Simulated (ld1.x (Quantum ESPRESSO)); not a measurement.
Results of a calculation; reference values are marked as such.
**Hardness and transferability of assorted potentials**

Generated with ld1.x 7.5 (TM, RRKJ, ultrasoft, PAW), atompaw 4.2 or ONCVPSP 4.0.1. The cutoff is in Ry: for ld1.x and atompaw files where the sum of valence levels is converged to 10 mRy in a Bessel basis, for ONCV files where the hardest occupied wave has 1 mHa per electron of residual kinetic energy. The error is the largest all-electron minus pseudo excitation energy over each file’s own four to seven test configurations (ionisations up to +4, promotions, holes and added fractions of an electron), all of which were solved. The labels leave out finer settings (local radius, basis sizes, second energies), which also bear on the numbers. Spin-polarised tests are not counted. The rows are a selection from randomly drawn settings: files with unsolved tests, undetermined cutoffs or missed reference levels are left out.

A true bound ghost makes a file unfit for plane-wave use even where its test errors are small: the radial tests pick states by their node count and pass the ghost by.

```tsv
element	potential	cutoff (Ry)	largest error (meV)	bound ghosts
Ne	TM, PBEsol, scalar-relativistic, rc 0.65/1.40/1.35 (spd), local p, core correction yes, reference 2s2 2p6	200	+2444	none
Zr	TM semilocal, PBE, scalar-relativistic, rc 2.65/1.30/2.55 (spd), local p, core correction yes, reference 4p6 4d2 5s2 5p0	55	-88	none
Xe	TM, PBE, scalar-relativistic, rc 1.45/1.40/1.25/1.50 (spdf), local d, core correction no, reference 4d10 5s2 5p4	140	-362	s, p
Hg	PAW, PBEsol, scalar-relativistic, rc 1.40/1.95/1.45 (spd), local smoothed, core correction yes, reference 5s2 5p6 5d10 6s0.5 6p0	50	+20	none
Bk	TM, LDA (PZ), fully relativistic, rc 2.05/2.45/3.50/1.50 (spdf), local d, core correction no, reference 5f8 6s2 6p6 6d0 7s0 7p0	140	+1540	none
```

(1) Fill in the row for Pb: TM, LDA (PZ), scalar-relativistic, rc 1.60/2.24/1.74/2.24 (spdf), local f, core correction yes, reference 5d10 6s2 6p2.

## Answers

(1) cutoff 55 Ry, largest error +92 meV, bound ghosts: s.

Time and hardware: 6 timed runs behind this needed 1.7 to 4.1 s of wall time each (median 2.3 s), on one thread (processor not recorded).
